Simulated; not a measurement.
Results of a calculation; reference values are marked as such.
The tantalum ion Ta2+, 71 electrons, occupied as [Kr] 4d10 4f14 5s1.5 5p6 5d3 6d0.5 (fractional occupations, a model configuration). Level of theory: scalar-relativistic Kohn-Sham, SCAN, spin-polarised, spherical densities, finite nucleus; open shells are filled with parallel spins first (spin-orbit coupling, left out, can overturn this in heavy ions); meta-GGA in the generalised Kohn-Sham scheme; Fermi nuclear charge, rms radius 5.3507 fm (a radial shooting solver on a logarithmic mesh with Libxc functionals).

Unscreened Slater integrals over Kohn-Sham orbitals (hartree). They are taken over the spin-up orbitals.

F0(6d,6d): 0.16611
F2(6d,6d): 0.091013
F4(6d,6d): 0.062250
F0(6d,5d): 0.21131
F2(6d,5d): 0.047743
F4(6d,5d): 0.021371
G0(6d,5d): 0.012389
G2(6d,5d): 0.015509
G4(6d,5d): 0.012480
F0(6d,4f): 0.22625
F2(6d,4f): 0.018103
F4(6d,4f): 0.0075205
G1(6d,4f): 0.0058544
G3(6d,4f): 0.0053865
G5(6d,4f): 0.0042699
F0(6d,5p): 0.21883
F2(6d,5p): 0.036140
G1(6d,5p): 0.024153
G3(6d,5p): 0.016248
F0(5d,5d): 0.48512
F2(5d,5d): 0.25207
F4(5d,5d): 0.16604
F0(5d,4f): 0.62596
F2(5d,4f): 0.14498
F4(5d,4f): 0.068452
G1(5d,4f): 0.059532
G3(5d,4f): 0.050308
G5(5d,4f): 0.038807
F0(5d,5p): 0.56240
F2(5d,5p): 0.27094
G1(5d,5p): 0.31867
G3(5d,5p): 0.19620
F0(4f,4f): 1.4517
F2(4f,4f): 0.69500
F4(4f,4f): 0.43709
F6(4f,4f): 0.31475
F0(4f,5p): 0.85691
F2(4f,5p): 0.27723
G2(4f,5p): 0.12856
G4(4f,5p): 0.10208
F0(5p,5p): 0.70312
F2(5p,5p): 0.37910

Derived for the open shells (J is the average intra-shell exchange parameter used in DFT+U). 5d: Racah B = F2/49 - 5 F4/441 = 0.003262 hartree, C = 35 F4/441 = 0.01318 hartree, C/B = 4.04, F4/F2 = 0.659, J = (F2 + F4)/14 = 0.02987 hartree. 6d: Racah B = F2/49 - 5 F4/441 = 0.001152 hartree, C = 35 F4/441 = 0.004941 hartree, C/B = 4.29, F4/F2 = 0.684, J = (F2 + F4)/14 = 0.01095 hartree.

Run time: the calculation behind this needed 0.31 s on one thread (processor not recorded).
